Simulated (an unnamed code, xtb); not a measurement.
CF2MgO: which of two structures lies lower

Structure I: a singlet given by its coordinates. Structure II: a singlet given by its coordinates. Both are isolated molecules in the gas phase, relaxed with B3LYP-D3(BJ)/def2-SVP.

I (Å):

```yaml
atoms:
  - { symbol: C, position_ang: [2.2702, 0.1705, -1.5160] }
  - { symbol: F, position_ang: [-0.3841, 0.6266, 1.4891] }
  - { symbol: F, position_ang: [-1.7027, -0.5429, -1.5279] }
  - { symbol: Mg, position_ang: [-0.8356, 0.0503, -0.1135] }
  - { symbol: O, position_ang: [1.2352, 0.1317, -1.0497] }
```

Close contacts (Å): C1–O5 1.14, F2–Mg4 1.76, F3–Mg4 1.76, Mg4–O5 2.27.

II (Å):

```xyz
5

C    -0.2152    0.4173   -1.9259
F    -1.3261   -2.3998   -0.9205
F    -0.2344    0.1040    1.2507
Mg   -0.7232   -0.9897   -0.0460
O     0.0219    1.0750   -2.8056
```

Close contacts (Å): C1–Mg4 2.40, C1–O5 1.12, F2–Mg4 1.77, F3–Mg4 1.77.

Question: Estimate which is lower in electronic energy at CCSD(T)/def2-TZVPP, and by roughly how much.

Answer: The CCSD(T)/def2-TZVPP calculation puts structure II lower, by 19.9 kJ/mol.

The same difference at several levels:

| level | geometry | E(II) − E(I) (kJ/mol) | departure from the last row (kJ/mol) | job, with rough time for the two |
| --- | --- | --- | --- | --- |
| B3LYP-D3(BJ)/def2-SVP | B3LYP-D3(BJ)/def2-SVP | −15.4 | +4.5 | optimisation, 1.7 min |
| HF/def2-TZVPP | B3LYP-D3(BJ)/def2-SVP | −8.8 | +11.1 | part of the CCSD(T) run |
| MP2/def2-TZVPP | B3LYP-D3(BJ)/def2-SVP | −26.4 | −6.5 | part of the CCSD(T) run |
| CCSD(T)/def2-TZVPP | B3LYP-D3(BJ)/def2-SVP | −19.9 |  | single point, 7.9 min |

The levels shown agree on the order. The largest departure from CCSD(T)/def2-TZVPP is that of HF/def2-TZVPP, 11.1 kJ/mol. Levels run at GFN2-xTB geometries aren't shown.

With harmonic frequencies from B3LYP-D3(BJ)/def2-SVP (ideal gas, rigid rotor, one conformer each, 298.15 K, 1 atm): on the last row, ΔE + ΔZPE = −18.0 kJ/mol. A mode under 50 cm⁻¹ makes harmonic enthalpies and free energies unreliable, so none is given.

The correlated steps freeze 5 core orbitals; the last core shell of Mg is correlated, in a basis made for valence electrons. Codes used: unnamed code; the last row on 1 thread of AMD EPYC (Zen 3) on a shared host.

Run times: 12 timed runs behind this (inputs of 5 atoms) took 0.71 s to 4 min of wall time each (median 27 s), on one thread of AMD EPYC (Zen 3). The machines were shared, and the unnamed code was a development build.
